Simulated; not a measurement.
## Molecular dynamics, step by step

CH$_{5}$AlOS, singlet, PBE0-D4/def2-SVP. Settings (timestep in fs, temperature in K; T counts 21 degrees of freedom):

```yaml
hamiltonian: {xc: pbe0, dispersion: d4}
md: {n_steps: 60, timestep: 0.75, temperature: 1000, ensemble: nve, seed: 191, initial_velocities: maxwell_boltzmann}
```

Start, the saddle point found with PBE0-D4 in triple zeta (not stationary at another level):

```xyz
9
angstrom
Al -0.3534 -0.0018 -0.4737
O -0.5352 -1.6256 0.4265
S -1.9803 -0.5283 -1.6620
H -1.4216 -1.6107 -0.3305
C 1.0536 1.2016 0.0857
H -0.7827 -1.7647 1.3458
H 0.8833 1.5591 1.1054
H 1.1124 2.0726 -0.5699
H 2.0239 0.6978 0.0726
```

| step | time (fs) | potential energy less the start (meV) | kinetic energy (meV) | T (K) |
| --- | --- | --- | --- | --- |
| 0 | 0.00 | 0.0 | 904.8 | 1000 |
| 4 | 3.00 | 205.3 | 703.8 | 778 |
| 8 | 6.00 | 501.4 | 421.3 | 466 |
| 12 | 9.00 | 183.2 | 723.4 | 799 |
| 16 | 12.00 | -30.0 | 936.3 | 1035 |
| 20 | 15.00 | -50.4 | 970.4 | 1072 |
| 24 | 18.00 | -284.3 | 1195.8 | 1322 |
| 28 | 21.00 | -597.0 | 1502.8 | 1661 |
| 32 | 24.00 | -465.8 | 1385.5 | 1531 |
| 36 | 27.00 | -360.3 | 1282.5 | 1417 |
| 40 | 30.00 | -401.2 | 1314.9 | 1453 |
| 44 | 33.00 | -458.1 | 1373.4 | 1518 |
| 48 | 36.00 | -512.9 | 1437.0 | 1588 |
| 52 | 39.00 | -493.7 | 1414.2 | 1563 |
| 56 | 42.00 | -697.0 | 1602.7 | 1771 |
| 60 | 45.00 | -491.2 | 1401.8 | 1549 |

Step 12, positions (Å) and forces (eV/Å):

```csv
atom,x,y,z,Fx,Fy,Fz
Al1,-0.420,-0.017,-0.468,3.585,0.348,2.413
O2,-0.516,-1.609,0.431,0.943,0.534,-0.752
S3,-1.925,-0.519,-1.642,-2.981,-0.453,-2.467
H4,-1.567,-1.468,-0.577,-0.625,-0.369,-0.611
C5,1.054,1.178,0.043,-0.292,0.305,0.130
H6,-0.903,-1.627,1.285,-0.409,-0.192,1.505
H7,0.987,1.228,1.173,0.015,0.476,-0.918
H8,0.925,2.173,-0.482,0.279,-0.681,0.863
H9,2.078,0.787,-0.157,-0.516,0.032,-0.164
```

Step 20, positions (Å) and forces (eV/Å):

```json
{"atom": "Al1", "x": "-0.415", "y": "-0.021", "z": "-0.431", "Fx": "2.419", "Fy": "-1.154", "Fz": "2.638"}
{"atom": "O2", "x": "-0.492", "y": "-1.588", "z": "0.443", "Fx": "-1.234", "Fy": "0.675", "Fz": "3.943"}
{"atom": "S3", "x": "-1.922", "y": "-0.516", "z": "-1.658", "Fx": "-3.050", "Fy": "0.607", "Fz": "-3.470"}
{"atom": "H4", "x": "-1.909", "y": "-1.613", "z": "-0.902", "Fx": "-0.032", "Fy": "-0.543", "Fz": "0.246"}
{"atom": "C5", "x": "1.042", "y": "1.155", "z": "0.012", "Fx": "-0.632", "Fy": "0.817", "Fz": "0.109"}
{"atom": "H6", "x": "-0.968", "y": "-1.582", "z": "1.392", "Fx": "1.933", "Fy": "-0.071", "Fz": "-3.317"}
{"atom": "H7", "x": "1.045", "y": "1.198", "z": "1.109", "Fx": "0.415", "Fy": "-0.480", "Fz": "0.256"}
{"atom": "H8", "x": "0.874", "y": "2.214", "z": "-0.215", "Fx": "0.107", "Fy": "0.171", "Fz": "-0.570"}
{"atom": "H9", "x": "2.002", "y": "0.822", "z": "-0.403", "Fx": "0.073", "Fy": "-0.022", "Fz": "0.165"}
```

Step 52, positions (Å) and forces (eV/Å):

```tsv
atom	x	y	z	Fx	Fy	Fz
Al1	-0.348	-0.161	-0.212	-1.182	0.113	-1.180
O2	-0.337	-1.533	0.734	0.243	-2.185	3.683
S3	-2.072	-0.449	-1.921	1.705	1.769	0.860
H4	-2.404	-1.693	-1.674	-0.065	-1.073	0.497
C5	1.052	1.236	-0.070	0.016	0.601	0.786
H6	-0.240	-1.985	1.666	-0.247	1.758	-3.383
H7	1.798	0.972	0.760	-0.724	-0.032	-1.255
H8	0.790	2.324	0.160	-0.055	-1.224	-0.553
H9	1.496	1.177	-1.092	0.310	0.273	0.544
```

Last step (60):

Al1  (-0.373, -0.196, -0.202)
O2  (-0.292, -1.579, 0.874)
S3  (-2.089, -0.406, -1.982)
H4  (-2.247, -1.734, -1.538)
C5  (1.068, 1.253, -0.103)
H6  (0.028, -2.042, 1.586)
H7  (1.902, 1.058, 0.529)
H8  (0.672, 2.191, 0.232)
H9  (1.424, 1.412, -1.127)
(Å)

Hardware: 4 CPU threads of an Intel Xeon Platinum 8488C, shared host. Wall time about 70 s.
